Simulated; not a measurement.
Ionisation ladder of oxygen, from O I to O III. Each ion is in the ground configuration listed by NIST, and IE = E(next ion) - E(this ion). Method: non-relativistic Kohn-Sham, TPSS, spin-polarised, spherical densities, point nucleus; open shells are filled with parallel spins first; meta-GGA in the generalised Kohn-Sham scheme; computed with a radial shooting solver on a logarithmic mesh with Libxc functionals.

species  configuration  E (hartree)  IE, Delta-SCF (eV)  -e(HOMO) (eV)     HOMO  <r> HOMO (bohr)  IE, NIST (eV)       kind  error (eV)
O I       [He] 2s2 2p4    -75.08405              13.338          7.008  2p down             1.34         13.618       exp.      -0.280
O II      [He] 2s2 2p3    -74.59388              35.744         26.638    2p up             1.08         35.121       exp.      +0.622
O III     [He] 2s2 2p2    -73.28033              55.623         45.290    2p up            0.988         54.936  semi-emp.      +0.688

Reference values: NIST Atomic Spectra Database (exp. = measured, semi-emp. = semi-empirical, theory = theoretical value adopted there). The ionisation energy per charge of the ion left behind rises most, in proportion, at O II ([He] 2s2 2p3), from 13.338 to 17.872 eV. Against the entries that are not theoretical the mean signed error is +0.3 % and the largest -2.1 %. Open shells are spherical and high-spin; term and fine-structure splittings are not resolved.

Time and hardware: 4 timed runs behind this took 0.12 to 0.2 s of wall time each, on one thread (processor not recorded).
